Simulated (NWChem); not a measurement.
# BH$_{5}$S; SMILES of its parts B.S

```xyz
7

B      0.0095    -1.4340     0.0000
H      0.6165    -1.6560     1.0165
H      0.6165    -1.6560    -1.0165
H     -1.1625    -1.6971     0.0000
S      0.0887     0.6370     0.0000
H     -0.7689     0.9938     0.9811
H     -0.7689     0.9938    -0.9811
```
Atoms are numbered in this order, from 1.

All runs: NWChem. Pople sets run with spherical d functions. Geometry: optimised at B3LYP/6-31G* (spherical d). Ions are spin-unrestricted doublets at the neutral geometry. Hybrids' shares of exact exchange are those that their runs print; pure functionals count as 0. The functionals differ in more than this share.

```
row                share of exact exchange  ΔSCF ionisation energy minus −ε(HOMO) (eV)
-----------------  -----------------------  ------------------------------------------
PBE/6-31+G*                           0.00                                        3.59
B3LYP/6-31+G*                         0.20                                    withheld
BHandHLYP/6-31+G*                     0.50                                        1.35
M06-2X/6-31+G*                        0.54                                        1.44
```

### Question
Fit a straight line of the last column on the one before it, predict the withheld value, and compare with the run.

### Answer

1. Means of the 3 shown rows: x = 0.347, y = 2.127. Slope Σ(x − x̄)(y − ȳ)/Σ(x − x̄)² = -0.7591/0.1811 = -4.193; intercept 3.580.
2. The shown rows scatter about the line by 0.105 (root mean square); the largest residual is -0.13, at BHandHLYP/6-31+G*.
3. At x = 0.20 (B3LYP/6-31+G*; inside the shown range) the line gives 2.74.
4. The run gives 2.72, -0.02 from the line, 0.2 times the scatter. The line crosses zero at a share of 0.85, outside the shown range.
